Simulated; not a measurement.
All-electron atom: the protactinium ion Pa13+ in [Xe] 4f14 5d10 (the NIST ground configuration). Calculated with a radial shooting solver on a logarithmic mesh with Libxc functionals: scalar-relativistic Kohn-Sham, PBEsol, spin-polarised, spherical densities, finite nucleus; Fermi nuclear charge, rms radius 5.6995 fm.

Unscreened Slater integrals over Kohn-Sham orbitals (hartree). They are taken over the spin-up orbitals.

| integral | value |
|---|---|
| F0(5d,5d) | 1.0341 |
| F2(5d,5d) | 0.55279 |
| F4(5d,5d) | 0.37878 |
| F0(5d,5p) | 1.1003 |
| F2(5d,5p) | 0.58018 |
| G1(5d,5p) | 0.72452 |
| G3(5d,5p) | 0.45896 |
| F0(5d,5s) | 1.1457 |
| G2(5d,5s) | 0.51169 |
| F0(5d,4f) | 1.3026 |
| F2(5d,4f) | 0.36028 |
| F4(5d,4f) | 0.17667 |
| G1(5d,4f) | 0.10385 |
| G3(5d,4f) | 0.10887 |
| G5(5d,4f) | 0.090928 |
| F0(5p,5p) | 1.1860 |
| F2(5p,5p) | 0.64194 |
| F0(5p,5s) | 1.2476 |
| G1(5p,5s) | 0.83019 |
| F0(5p,4f) | 1.4583 |
| F2(5p,4f) | 0.45906 |
| G2(5p,4f) | 0.14445 |
| G4(5p,4f) | 0.13207 |
| F0(5s,5s) | 1.3246 |
| F0(5s,4f) | 1.5962 |
| G3(5s,4f) | 0.18764 |
| F0(4f,4f) | 2.5147 |
| F2(4f,4f) | 1.2944 |
| F4(4f,4f) | 0.83519 |
| F6(4f,4f) | 0.60794 |

The run behind this took 0.26 s (wall time) on one thread (processor not recorded).
